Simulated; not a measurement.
AlF₃ (SMILES [F][Al]([F])[F]), singlet, geometry from GFN2-xTB (such geometries of metal compounds can be far from the true shape); the program with HF/6-31G.

Starting point, a job that works:

Here is a job for the program.
Input:
```yaml
crystal:
  periodic: [false, false, false]
  atoms:
    - {symbol: Al, position_ang: [0.00000000, -0.00000000, -0.00000000]}
    - {symbol: F, position_ang: [-0.02093275, 1.63085400, 0.03791596]}
    - {symbol: F, position_ang: [1.42318261, -0.79710311, -0.02717492]}
    - {symbol: F, position_ang: [-1.40224986, -0.83375089, -0.01074104]}
basis:
  gaussian:
    orbitals: 6-31G
hamiltonian:
  xc: hf
```

It converges to -540.34023 Eh.

Edit:
```diff
   xc: hf
+total_charge: 0.5
```

### Question
Predict the outcome of the edited job.

### Answer
The charge isn't a whole number. The program stops before any SCF cycle: `Error: invalid value for 'total_charge': a molecule in open space takes a whole number`.

Edit:
Input:
```diff
-    - {symbol: F, position_ang: [-0.02093275, 1.63085400, 0.03791596]}
-    - {symbol: F, position_ang: [1.42318261, -0.79710311, -0.02717492]}
-    - {symbol: F, position_ang: [-1.40224986, -0.83375089, -0.01074104]}
+    - {symbol: F, position_ang: [-0.03955716, 3.08186741, 0.07165078]}
+    - {symbol: F, position_ang: [2.68942536, -1.50630657, -0.05135316]}
+    - {symbol: F, position_ang: [-2.64986819, -1.57556084, -0.02029762]}
 basis:
```

### Question
What does the program do after this edit?

### Answer
Coordinates in bohr were typed under position_ang. The run ends without an error, but with the wrong result: -539.66877 Eh against -540.34023 Eh for the correct input (421.3 kcal/mol).

Edit:
```diff
 crystal:
-  periodic: [false, false, false]
   atoms:
```

### Question
What happens when this is run?

### Answer
periodic was left out. The program stops before any SCF cycle: `Error: YAML parse error: error: line 2 column 3: crystal: missing field 'lattice' (a structure is typed as 'lattice' and 'atoms', a molecule's as 'atoms' in Å alone, or read from a run's directory, 'checkpoint')`.

Edit:
Input:
```diff
-    - {symbol: F, position_ang: [-1.40224986, -0.83375089, -0.01074104]}
+    - {symbol: F, position_ang: [-0.42067496, -0.25012527, -0.00322231]}
 basis:
```

### Question
What happens when this is run?

### Answer
Two atoms were placed far too close. The run ends without an error, but with the wrong result: -526.33753 Eh against -540.34023 Eh for the correct input (14.00 Eh).
